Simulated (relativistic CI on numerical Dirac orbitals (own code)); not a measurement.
## Line list: Electric-dipole lines, Rn²⁺

Method of calculation: Dirac-Coulomb-Breit CI, orbitals from a KLI potential per configuration, QED by a radiative potential, valence Slater integrals scaled by 0.85, P86 correlation estimate, and configurations built on the next ion tied to the tabulated ionisation energy (semi-empirical) (own radial code, finite nucleus).

CI space (outside the closed core [Xe] 4f14 5d10): 6s²6p⁴, 6s²6p³6d, 6s²6p³7s, 6s²6p³7p, 6s²6p³7d, 6s²6p³8s, 6s²6p³6f, 6s²6p³7f, 6s6p⁵, 6s²6p²6d², 6p⁶, 6s²6p²5f², 6s6p⁴6d, 6s²6p³5f, 6s²6p³8p, 6s²6p²6f², 6s²6p³5g, 6s²6p³8d, 6s6p⁴6f, 6s²6p³8f, 6s²6p²5f6d, 6p⁴6d², 6s²6p²6d6f, 6s²6p²7s². Levels of other configurations are missing.

```csv
λ vac (Å),Lower,Upper,A (s⁻¹),gf,Branching (%)
467.92,6s²6p⁴ ³P2 [1],6s²6p³7d ³D°2 [180],6.42e+09,1.05e+00,87.6
469.78,6s²6p⁴ ³P2 [1],6s²6p³7d ³D°3 [176],4.13e+09,9.56e-01,85.4
557.86,6s²6p⁴ ³P1 [3],6s²6p³7d ³S°1 [170],9.36e+09,1.31e+00,64.3
558.25,6s²6p⁴ ¹D2 [4],6s²6p³7d ¹F°3 [194],7.45e+09,2.44e+00,89.8
558.51,6s²6p⁴ ³P1 [3],6s²6p³7d ³D°2 [169],7.88e+09,1.84e+00,70.3
558.74,6s²6p⁴ ³P2 [1],6s²6p³7d ³D°3 [77],9.15e+09,3.00e+00,94.6
559.39,6s²6p⁴ ¹D2 [4],6s²6p³7d ¹D°2 [193],6.89e+09,1.62e+00,87.4
562.91,6s²6p⁴ ³P2 [1],6s²6p³7d ³D°2 [76],1.19e+10,2.82e+00,89.5
569.95,6s²6p⁴ ³P2 [1],6s²6p³7d ⁵D°1 [72],1.15e+10,1.69e+00,90.8
579.06,6s²6p⁴ ³P2 [1],6s²6p³8s ³S°1 [62],6.98e+09,1.05e+00,91.7
584.38,6s²6p⁴ ¹S0 [2],6s²6p³7d ³D°1 [82],1.31e+10,2.02e+00,92.1
616.24,6s²6p⁴ ³P2 [1],6s²6p³6d ¹D°2 [51],9.85e+09,2.80e+00,98.2
627.84,6s²6p⁴ ¹D2 [4],6s²6p³6d ¹F°3 [122],6.66e+09,2.76e+00,98.3
629.36,6s²6p⁴ ³P2 [1],6s²6p³6d ³D°2 [47],3.82e+09,1.14e+00,63.3
633.04,6s²6p⁴ ³P2 [1],6s²6p³6d ³S°1 [44],7.00e+09,1.26e+00,58.5
633.38,6s²6p⁴ ¹S0 [2],6s²6p³6d ³D°1 [59],5.10e+09,9.21e-01,58.6
643.88,6s²6p⁴ ³P2 [1],6s²6p³6d ³D°3 [40],1.30e+10,5.67e+00,97.3
695.31,6s²6p⁴ ³P1 [3],6s²6p³6d ³P°2 [73],9.71e+09,3.52e+00,53.2
725.98,6s²6p⁴ ¹D2 [4],6s²6p³6d ³P°2 [73],7.01e+09,2.77e+00,38.4
752.05,6s²6p⁴ ³P1 [3],6s²6p³6d ³F°2 [55],3.06e+09,1.30e+00,51.5
769.70,6s²6p⁴ ¹D2 [4],6s²6p³6d ³F°3 [57],7.18e+09,4.46e+00,97.1
788.05,6s²6p⁴ ¹D2 [4],6s²6p³6d ³F°2 [55],2.67e+09,1.24e+00,44.9
796.12,6s²6p⁴ ³P2 [1],6s²6p³6d ³D°3 [14],5.57e+09,3.70e+00,100.0
834.65,6s²6p⁴ ¹D2 [4],6s²6p³7s ¹D°2 [43],2.85e+09,1.49e+00,41.3
858.69,6s²6p⁴ ¹S0 [2],6s²6p³6d ³D°1 [15],4.00e+09,1.33e+00,68.3
2681.9,6s²6p³7p ⁵P2 [18],6s²6p³7d ⁵D°3 [68],4.34e+08,3.28e+00,39.1
2973.7,6s²6p³7p ³P2 [30],6s²6p³7d ³D°3 [77],4.24e+08,3.93e+00,4.4
3136.2,6s²6p³7s ⁵S°2 [21],6s²6p³7p ³F3 [65],3.37e+08,3.48e+00,55.1
3170.6,6s²6p³7s ⁵S°2 [7],6s²6p³7p ⁵P3 [24],3.14e+08,3.31e+00,51.8
3184.0,6s²6p³7p ⁵P3 [24],6s²6p³7d ⁵D°4 [69],5.06e+08,6.92e+00,96.1
```

Terms are leading LS components. Brackets give the number of a level in order of energy, since labels repeat. The list gives strong lines, with weight on those to low levels, without configurations that were not tied to measured data, without lines whose two gauges differ by over a factor of 2.5, among the lowest 299 of 1641 levels, so that lines to higher ones, which can be the strongest, are missing, and without lines across small gaps between configurations, and without 23 lines that miss the measured interval by over 3.5 %, start from a term whose rates miss tabulated ones by over 60 %, have gauges far apart or, lacking measured levels, span too small a gap for the errors found; lines with a level outside our table were not tested and can miss by more. Levels whose partners in the same complex of configurations lie outside the list can be far off, and so can their lines. Rates are taken at the computed energies, electric ones in the length gauge.

Configurations that consist of the next ion and one excited electron were tied to the tabulated ionisation energy; Rydberg ones are usually within 1,000 to 3,000 cm⁻¹ and the lowest ones within about 6,000 (9,000 in d shells), while levels on excited terms of the next ion carry the error of that term, and the other configurations can be misplaced by 10,000 cm⁻¹ or more. Rates follow the energies as ν³ (E1, M1) or ν⁵ (E2), so rates, branching and lifetimes can be off by large factors. The fine structure of a lone outer electron comes out too small, for d and f at times inverted, and misplaced configurations move strength between like terms.

LS names give the leading component of a level, which can be under half, so a name can repeat, a term be missing and a line seem to break the LS rules.

The run behind this needed 7 s (wall time) on one thread (processor not recorded).
